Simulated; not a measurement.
The fermium ion Fm5+ is in [Rn] 5f9. All-electron calculation, scalar-relativistic Kohn-Sham, LDA (Slater exchange, Perdew-Wang correlation), spin-polarised, spherical densities, finite nucleus; Fermi nuclear charge, rms radius of each element as measured or else 0.836 A^(1/3) + 0.57 fm. Program: a radial shooting solver on a logarithmic mesh with Libxc functionals. Open shells are filled with parallel spins first. One electron is removed from 5f, 5d, 6p, 6s in turn, with full relaxation. Which removal costs least, and what does each cost?

Answer. 5f 77.284 eV; 6p 89.301 eV; 6s 129.01 eV; 5d 213.37 eV. The 5f electron leaves first.

Timing: 5 timed runs behind this took 0.67 to 0.7 s of wall time each (median 0.69 s), on one thread (processor not recorded).
